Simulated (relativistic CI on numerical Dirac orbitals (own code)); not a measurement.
# Slater and spin-orbit integrals, At⁶⁷⁺

Method of calculation: Dirac-Coulomb-Breit CI, KLI orbitals optimised for each configuration, model QED (radiative potential, 1s self-energy scaled to tabulated hydrogen-like ionisation energies), unscaled Slater integrals (own radial code, finite nucleus).

Slater integrals F^k, G^k are unscaled and averaged over j, outside the closed core [Ne]; ζ comes from projecting the Hamiltonian with its Breit term on Σ l·s of the shell.

- 3s2 3p5 3d: ζ(3p) = 3.6539e+06, F^2(3p,3d) = 633770, G^1(3p,3d) = 660900, G^3(3p,3d) = 444820, ζ(3d) = 480250 cm⁻¹; <r>(3p) = 0.1548, <r^2>(3p) = 0.02786, <r>(3d) = 0.1386, <r^2>(3d) = 0.02217 (bohr units).
- 3s 3p6 3d: G^2(3s,3d) = 520580, ζ(3d) = 482010 cm⁻¹; <r>(3s) = 0.1556, <r^2>(3s) = 0.02778, <r>(3d) = 0.1386, <r^2>(3d) = 0.02219 (bohr units).
- 3s2 3p5 4s: ζ(3p) = 3.6811e+06, G^1(3p,4s) = 87452 cm⁻¹; <r>(3p) = 0.1543, <r^2>(3p) = 0.02767, <r>(4s) = 0.2936, <r^2>(4s) = 0.09738 (bohr units).

Averages of the first 10 configurations, taken without configuration mixing, which lowers the lowest level and can move excited configurations by several eV; other configurations of the list can lie among them:

```tsv
Configuration	Parity	States	Average energy above the lowest level (eV)
3s2 3p6	even	1	0.6
3s2 3p5 3d	odd	60	622.6
3s 3p6 3d	even	20	1348.5
3s2 3p5 4s	odd	12	3547.8
3s2 3p5 4p	even	36	3828.6
3s2 3p5 4d	odd	60	4085.7
3s2 3p5 4f	even	84	4236.2
3s 3p6 4s	even	4	4277.4
3p6 3d2	even	45	2710.7
3p5 3d3	odd	720	3329.6
```

The calculation behind this took 1.6 s of wall time on one thread of Arm Neoverse V1. The host was shared with other jobs, which can slow a run.
